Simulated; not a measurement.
A set of 12 reactions (redistribution), with CCSD(T)/CBS values in kJ/mol:

```csv
reaction,ΔE
`O[SiH]([SiH3])O[SiH3]` + `N[SiH](N)[SiH3]` → `N[Si](O)([SiH3])O[SiH3]` + `N[SiH2][SiH3]`,-18.1
`C[SiH2]CF` + `C[Te][SiH2]O` → `O[SiH2][SiH2]CF` + `C[Te]C`,103.1
`C[SiH]([SiH3])I` + `C[Si](O)(F)F` → `C[SiH](C)I` + `O[Si](F)(F)[SiH3]`,22.7
`[NH2][Zr]([NH2])([Cl])[Cl]` + `NC[SiH2]F` → `[NH2][Zr]([F])([Cl])[Cl]` + `NC[SiH2]N`,-20.1
`N#CBCl` + `C=C[Si](F)(F)Cl` → `C=CBCl` + `N#C[Si](F)(F)Cl`,0.4
`[NH2][Ta](=[O])([OH])[OH]` + `FBF` → `[O]=[Ta]([OH])([OH])[F]` + `NBF`,-62.9
`N[SiH2]C[SiH2]N` + `[NH2][GeH2][S]CF` → `N[SiH2][S][GeH2][NH2]` + `N[SiH2]CCF`,-71.3
`BCB(C)Cl` + `C=[C](N)[AlH2]` → `B[C](=C)[AlH2]` + `CB(Cl)CN`,37.6
`C[BH][AlH][OH]` + `NC[SeH]` → `CBN` + `[OH][AlH][CH2][SeH]`,-273.7
`[NH2][SnH2][Cl]` + `C#CO[SiH3]` → `C#C[O][SnH2][NH2]` + `[SiH3]Cl`,36.4
`BO[SiH2][GeH2][F]` + `BNC=C` → `C=C[NH][GeH2][F]` + `BO[SiH2]B`,153.9
`BCB(C)Cl` + `BN[SiH3]` → `BB(C)Cl` + `BCN[SiH3]`,262.5
```

Calculated with an electronic-structure code (gas phase, PBE0-D4/def2-TZVP geometries, no zero-point term in ΔE). CCSD(T)/CBS adds triple-zeta CCSD(T) − MP2 to the extrapolated MP2 energy (def2 sets, frozen cores). This one scheme is used for every species. DFT in def2-TZVPP. Elements past krypton have def2 core potentials. For Ge, I, Se, Sn, Ta, Te, Zr outer-core shells are correlated without core-valence functions, which leaves a few kJ/mol of doubt a bond. Scalar relativity is left out up to krypton. Each species was taken in one conformer, which may not be the lowest.

Task: Give the mean, mean absolute and largest difference (level minus CCSD(T)/CBS, kJ/mol) for: PBE-D4, PBE0-D4, ωB97M-V, B2PLYP, PBE, HF/def2-TZVPP, MP2/def2-TZVPP, SCS-MP2/def2-TZVPP, CCSD/def2-TZVPP, CCSD(T)/def2-TZVPP, MP2/def2-QZVPP, SCS-MP2/def2-QZVPP, MP2/CBS(def2), CCSD/CBS(def2). (Estimate.)

Result: Computed: 
| level | mean | mean absolute | largest |
| --- | --- | --- | --- |
| PBE-D4 | -0.4 | 8.0 | 15.4 |
| PBE0-D4 | -0.1 | 4.8 | 10.4 |
| ωB97M-V | 0.0 | 3.8 | -9.0 |
| B2PLYP | -0.2 | 2.2 | -7.3 |
| PBE | -0.7 | 8.4 | 15.0 |
| HF/def2-TZVPP | -1.2 | 7.6 | 17.0 |
| MP2/def2-TZVPP | 0.6 | 3.7 | 12.2 |
| SCS-MP2/def2-TZVPP | -0.3 | 1.8 | 4.5 |
| CCSD/def2-TZVPP | -0.3 | 1.7 | 4.3 |
| CCSD(T)/def2-TZVPP | -0.3 | 1.1 | -3.0 |
| MP2/def2-QZVPP | 0.7 | 3.6 | -11.1 |
| SCS-MP2/def2-QZVPP | -0.3 | 2.0 | -4.0 |
| MP2/CBS(def2) | 0.9 | 3.8 | -11.6 |
| CCSD/CBS(def2) | -0.1 | 1.6 | 3.6 |

The largest T1 diagnostic in the set is 0.020, for `[O]=[Ta]([OH])([OH])[F]` (customary mark 0.02).

CCSD(T)/CBS is a level of theory with its own doubt, and the functionals carry their triple-zeta basis error, so these figures describe this set and don't rank the functionals.

Wall-clock times of runs on species here (4 to 15 atoms): PBE-D4/def2-TZVPP single point (47 runs), 0.45 to 20 s each on 2 to 4 threads, plus one NVIDIA H100 GPU for 3 of the runs; wB97M-V/def2-TZVPP single point (47 runs), 1.6 to 51 s each on 2 to 4 threads, plus one NVIDIA H100 GPU for 3 of the runs; CCSD(T)/def2-QZVPP single point (6 runs), 6.5 s to 2.8 min each on 2 threads, plus one NVIDIA H100 GPU for 3 of the runs; PBE0-D4/def2-TZVP vibrational analysis (31 runs), 11 s to 6.9 min each on 2 to 4 threads, plus one NVIDIA H100 GPU for 2 of the runs. They ran on various AMD EPYC, Arm Neoverse and Intel Xeon processors (where recorded). Some hosts and some GPUs were shared, and the program was a development build.
